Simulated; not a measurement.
C10H24F2HfN6⁻, that is cis-HfF2(guanMe)2 with one electron more. Charge -1, multiplicity 2. Geometry r2SCAN-D4/def2-SVP, that of the neutral singlet; atoms count from 1.

```xyz
43

Hf    0.260   -1.511   -1.068
F     1.493   -1.859   -2.536
F    -0.609   -3.253   -1.082
N     0.124    0.727   -1.375
C     0.716    1.878   -0.738
C    -1.164    0.678   -1.732
N    -1.910    1.787   -2.057
C    -1.318    2.929   -2.722
C    -3.330    1.861   -1.786
N    -1.648   -0.578   -1.731
C    -2.754   -1.015   -2.554
H    -0.039    2.526   -0.251
H     1.299    2.511   -1.435
H     1.422    1.538    0.040
H    -0.309    2.673   -3.069
H    -1.924    3.196   -3.607
H    -1.256    3.821   -2.070
H    -3.618    1.065   -1.089
H    -3.948    1.774   -2.700
H    -3.562    2.832   -1.311
H    -2.595   -2.067   -2.836
H    -3.728   -0.973   -2.031
H    -2.845   -0.421   -3.483
N     1.991   -1.402    0.326
C     3.288   -2.039    0.381
C     1.242   -1.132    1.412
N     1.761   -0.923    2.669
C     3.062   -0.322    2.870
C     1.043   -1.327    3.860
N    -0.065   -1.084    1.129
C    -0.999   -0.281    1.881
H     3.396   -2.695    1.265
H     4.126   -1.318    0.393
H     3.420   -2.657   -0.521
H     3.404    0.147    1.939
H     2.987    0.466    3.641
H     3.826   -1.050    3.203
H     0.190   -1.958    3.582
H     0.675   -0.467    4.452
H     1.711   -1.925    4.508
H    -1.727    0.172    1.186
H    -1.586   -0.867    2.614
H    -0.501    0.540    2.433
```

In the def2 sets Hf takes a core potential; there is no spin–orbit coupling. Single mean-field runs in def2-TZVP are fitted with def2-universal-jkfit. The highest occupied level of the charge -1 doublet lies above zero (up to 2.50 eV). By energy differences it is unbound by 1.25 eV (vertical, against the charge 0 singlet, at PBE0-D4/def2-TZVP) and held by the finite basis.

(1) Estimate the Mulliken populations of the heavy atoms from the PBE0/def2-TZVP orbitals of the program.

(2) Where does the spin sit?

(3) And the Mayer bond orders between heavy atoms (over 0.3)?

## Answers

(1) 
```json
{"atom": "Hf1", "charge (e)": "1.00", "spin (α − β)": "0.45", "d electrons": "1.77"}
{"atom": "F2", "charge (e)": "-0.50", "spin (α − β)": "0.00", "d electrons": "–"}
{"atom": "F3", "charge (e)": "-0.50", "spin (α − β)": "0.00", "d electrons": "–"}
{"atom": "N4", "charge (e)": "-0.40", "spin (α − β)": "-0.01", "d electrons": "–"}
{"atom": "C5", "charge (e)": "-0.22", "spin (α − β)": "-0.06", "d electrons": "–"}
{"atom": "C6", "charge (e)": "0.33", "spin (α − β)": "0.17", "d electrons": "–"}
{"atom": "N7", "charge (e)": "-0.10", "spin (α − β)": "0.01", "d electrons": "–"}
{"atom": "C8", "charge (e)": "-0.30", "spin (α − β)": "-0.01", "d electrons": "–"}
{"atom": "C9", "charge (e)": "-0.22", "spin (α − β)": "-0.10", "d electrons": "–"}
{"atom": "N10", "charge (e)": "-0.41", "spin (α − β)": "0.01", "d electrons": "–"}
{"atom": "C11", "charge (e)": "-0.28", "spin (α − β)": "-0.02", "d electrons": "–"}
{"atom": "N24", "charge (e)": "-0.41", "spin (α − β)": "0.01", "d electrons": "–"}
{"atom": "C25", "charge (e)": "-0.28", "spin (α − β)": "-0.02", "d electrons": "–"}
{"atom": "C26", "charge (e)": "0.33", "spin (α − β)": "0.17", "d electrons": "–"}
{"atom": "N27", "charge (e)": "-0.10", "spin (α − β)": "0.01", "d electrons": "–"}
{"atom": "C28", "charge (e)": "-0.22", "spin (α − β)": "-0.10", "d electrons": "–"}
{"atom": "C29", "charge (e)": "-0.30", "spin (α − β)": "-0.01", "d electrons": "–"}
{"atom": "N30", "charge (e)": "-0.40", "spin (α − β)": "-0.01", "d electrons": "–"}
{"atom": "C31", "charge (e)": "-0.22", "spin (α − β)": "-0.06", "d electrons": "–"}
```
Mulliken values depend strongly on the basis.

(2) Summed by element: Hf 0.45, F 0.00, N 0.01, C -0.02, H 0.56, of 1 unpaired in all. Largest on single atoms: Hf1 0.45, C6 0.17, C26 0.17.

(3) Hf1–F2 0.89 (1.95 Å); Hf1–F3 0.89 (1.95 Å); Hf1–N4 0.66 (2.26 Å); Hf1–N10 0.67 (2.22 Å); Hf1–N24 0.67 (2.23 Å); Hf1–N30 0.66 (2.26 Å); N4–C5 0.97 (1.44 Å); N4–C6 1.27 (1.34 Å); C6–N7 1.13 (1.38 Å); C6–N10 1.24 (1.35 Å); N7–C8 0.99 (1.45 Å); N7–C9 0.97 (1.45 Å); N10–C11 1.00 (1.45 Å); N24–C25 1.00 (1.45 Å); N24–C26 1.24 (1.35 Å); C26–N27 1.13 (1.38 Å); C26–N30 1.27 (1.34 Å); N27–C28 0.97 (1.45 Å); N27–C29 0.99 (1.45 Å); N30–C31 0.98 (1.44 Å).
